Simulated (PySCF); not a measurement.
**Electric field gradients of trans-PdCl2(CNMe)2 (C[N+]#[C-]->[Pd]([Cl])([Cl])<-[C-]#[N+]C, C4H6Cl2N2Pd)**

Geometry:
```json
{"atom": "Pd1", "x (Å)": "0.007", "y (Å)": "-0.005", "z (Å)": "0.002"}
{"atom": "Cl2", "x (Å)": "2.323", "y (Å)": "-0.024", "z (Å)": "-0.013"}
{"atom": "C3", "x (Å)": "0.017", "y (Å)": "1.948", "z (Å)": "-0.004"}
{"atom": "N4", "x (Å)": "0.015", "y (Å)": "3.109", "z (Å)": "-0.009"}
{"atom": "C5", "x (Å)": "0.002", "y (Å)": "4.514", "z (Å)": "-0.017"}
{"atom": "H6", "x (Å)": "0.824", "y (Å)": "4.890", "z (Å)": "-0.642"}
{"atom": "H7", "x (Å)": "0.127", "y (Å)": "4.892", "z (Å)": "1.008"}
{"atom": "H8", "x (Å)": "-0.955", "y (Å)": "4.874", "z (Å)": "-0.420"}
{"atom": "Cl9", "x (Å)": "-2.311", "y (Å)": "0.015", "z (Å)": "0.016"}
{"atom": "C10", "x (Å)": "-0.008", "y (Å)": "-1.959", "z (Å)": "0.009"}
{"atom": "N11", "x (Å)": "-0.012", "y (Å)": "-3.119", "z (Å)": "0.015"}
{"atom": "C12", "x (Å)": "-0.015", "y (Å)": "-4.524", "z (Å)": "0.024"}
{"atom": "H13", "x (Å)": "-0.075", "y (Å)": "-4.901", "z (Å)": "-1.007"}
{"atom": "H14", "x (Å)": "-0.881", "y (Å)": "-4.891", "z (Å)": "0.591"}
{"atom": "H15", "x (Å)": "0.909", "y (Å)": "-4.895", "z (Å)": "0.490"}
```

Level of theory for the field gradients with picture change: PBE0/pcSseg-1 (x2c-TZVPall-2c with s functions decontracted on Pd), spin–orbit X2C-1e with SNSO screening, no solvent, finite nuclei, PBE0-D3(BJ)/def2-SVP geometry (PySCF integrals, density fitting).

Quadrupole moments (barn): 105Pd 0.66, 35Cl -0.08165, 14N 0.02044. Density functionals give field gradients at transition metals only roughly, most of all for d10 centres.

(1) Give Vzz, the asymmetry η and eQq/h.

(2) Where would the pure NQR of 35Cl at Cl2/Cl9 lie?

(3) What do the heavy atoms' gradients become without picture change?

Results:

(1) 
| nucleus | atoms | Vzz (au) | η | eQq/h (MHz) |
| --- | --- | --- | --- | --- |
| 105Pd | Pd1 | 1.019 | 0.85 | 158.0 |
| 35Cl | Cl2/Cl9 | 2.629 | 0.12 | -50.4 |
| 14N | N4/N11 | 0.185 | 0.37 | 0.89 |

(2) I = 3/2: ν = ½|eQq/h|(1 + η²/3)^½ = 25 MHz, an estimate for the free molecule; solids mostly lie some per cent lower.

(3) 
| atoms | with picture change | without |
| --- | --- | --- |
| Pd1 | 1.019 | 0.930 |

Vzz in au. Without picture change the untransformed operator acts on decoupled orbitals, whose amplitude near the nucleus is too large, though p and d parts of opposite sign can make the total fall.

The PySCF run behind this (15 atoms in its input) took 4.4 min on one thread of AMD EPYC 9R45, with a peak memory of 2 GiB. The host was shared with other jobs, which can slow a run.
